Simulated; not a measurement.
A set of 12 reactions (β-hydride elimination), with CCSD(T)/CBS values in kJ/mol:

| reaction | ΔE |
| --- | --- |
| `C[O][Ge][O]C` → `C[O][GeH]` + `C=O` | 216.8 |
| `C[N](C)[Ga]([NH2])[OH]` → `[NH2][GaH][OH]` + `C=NC` | 140.2 |
| `CC[SiH](N)[SiH3]` → `N[SiH2][SiH3]` + `C=C` | 141.1 |
| `C[CH2][In]([SH])[N](C)C` → `C[N](C)[InH][SH]` + `C=C` | 122.6 |
| `CN[Si](F)(F)F` → `F[SiH](F)F` + `C=N` | 196.7 |
| `C[NH][Al]([OH])[SH]` → `[OH][AlH][SH]` + `C=N` | 209.1 |
| `COB(O)O` → `OBO` + `C=O` | 229.2 |
| `CNBCl` → `BCl` + `C=N` | 272.0 |
| `C[O][Ge]([SH])([Cl])[Cl]` → `[SH][GeH]([Cl])[Cl]` + `C=O` | 150.4 |
| `C[N](C)[AlH][F]` → `[F][AlH2]` + `C=NC` | 207.3 |
| `C[O][Al]([OH])[SiH3]` → `[OH][AlH][SiH3]` + `C=O` | 248.4 |
| `CO[SiH2]OC` → `CO[SiH3]` + `C=O` | 221.0 |

Program: an electronic-structure code. Geometries: PBE0-D4/def2-TZVP. ΔE: electronic, gas phase. CCSD(T)/CBS is the MP2 limit (def2-TZVPP, def2-QZVPP) plus CCSD(T) − MP2 in def2-TZVPP, frozen cores. This one scheme is used for every species. DFT in def2-TZVPP. B3LYP here is the variant with VWN-RPA as its local correlation; programs differ in this. def2 core potentials past Kr. For Ga, Ge, In outer-core shells are correlated without core-valence functions, which leaves a few kJ/mol of doubt a bond. Scalar relativity is left out up to krypton. One conformer a species, not always the lowest.

(1) Give the mean, mean absolute and largest difference (level minus CCSD(T)/CBS, kJ/mol) for: PBE0-D4, ωB97M-V, B2PLYP, PBE, PBE0, B3LYP, HF/def2-TZVPP, MP2/def2-TZVPP, CCSD/def2-TZVPP, CCSD(T)/def2-TZVPP, HF/def2-QZVPP, HF/CBS(def2), MP2/CBS(def2), CCSD/CBS(def2). (An estimate is asked.)

The largest T1 diagnostic in the set is 0.016, for `C[O][GeH]` (customary mark 0.02).

CCSD(T)/CBS is a level of theory with its own doubt, and the functionals carry their triple-zeta basis error, so these figures describe this set and don't rank the functionals.

Results:

(1) Computed: 
| level | mean | mean absolute | largest |
| --- | --- | --- | --- |
| PBE0-D4 | 10.3 | 10.3 | 20.4 |
| ωB97M-V | 0.3 | 2.9 | -6.8 |
| B2PLYP | -10.8 | 10.8 | -16.8 |
| PBE | -11.1 | 11.5 | -20.8 |
| PBE0 | 2.3 | 4.8 | 14.6 |
| B3LYP | -21.5 | 21.5 | -32.7 |
| HF/def2-TZVPP | -27.8 | 27.8 | -42.8 |
| MP2/def2-TZVPP | 7.6 | 7.6 | 13.6 |
| CCSD/def2-TZVPP | -5.2 | 5.2 | -9.8 |
| CCSD(T)/def2-TZVPP | -4.9 | 4.9 | -7.4 |
| HF/def2-QZVPP | -27.9 | 27.9 | -43.3 |
| HF/CBS(def2) | -27.9 | 27.9 | -43.4 |
| MP2/CBS(def2) | 12.5 | 12.5 | 16.5 |
| CCSD/CBS(def2) | -0.4 | 1.5 | -3.0 |

Wall times of runs on species here (4 to 19 atoms): PBE0-D4/def2-TZVPP single point (28 runs), 0.3 to 15 s each on 2 to 4 threads, plus one NVIDIA H100 GPU for 4 of the runs; wB97M-V/def2-TZVPP single point (28 runs), 1.1 to 42 s each on 2 to 4 threads, plus one NVIDIA H100 GPU for 4 of the runs; PBE0-D4/def2-TZVP relaxation (28 runs), 1.4 s to 3.4 min each on 2 to 4 threads, plus one NVIDIA H100 GPU for 6 of the runs; PBE0-D4/def2-TZVP vibrational analysis (22 runs), 3 s to 10 min each on 2 to 4 threads, plus one NVIDIA H100 GPU for 2 of the runs. They ran on various AMD EPYC, Arm Neoverse and Intel Xeon processors (where recorded). Some hosts and some GPUs were shared, so the times are rough. The program was a development build.
